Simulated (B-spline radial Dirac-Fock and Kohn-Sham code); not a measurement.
**Binding energies of At⁸⁴⁺**

System: astatine as At⁸⁴⁺, 1s1; nuclear rms radius 5.5391 fm (A = 210).

The run's input, task.json:

```json
{"items": [{
  "Z": 85,
  "q": 84,
  "cfg": [[1, 0, 1]],
  "A": 210,
  "rrms": 5.5391,
  "do": ["binding"]
}]}
```

Command: `python xray_run.py task.json out`

These are calculated numbers from a B-spline atomic structure program; the model is relaxed Dirac-Fock hole states (ΔSCF) with Breit and QED corrections and a finite nucleus. Correlation energy is missing from these numbers. Energies are counted from the vacuum level.

All terms are in eV, carry their sign (relaxation lowers the binding energy) and add up to the binding energy; ⟨r⟩ is the mean radius of the orbital in the initial state.

```
subshell  −ε (Koopmans)  relaxation  Breit  self-energy  vacuum polarisation  binding energy  ⟨r⟩ (bohr)
      1s       110088.1        0.00   0.00      -259.74                58.13        109886.5       0.015
```

For the deepest level, K (1s), the Breit terms make up 0.000 % of the binding energy, QED -0.183 % and orbital relaxation 0.000 %.

Going to the tabulated ground configuration of the next ion removes an electron from K (1s), computed at 109886.5 eV. NIST lists 109887.2 ± 1.5 eV as the ionisation energy of this species (theoretical), +0.69 eV from the computed value, within the stated uncertainty.
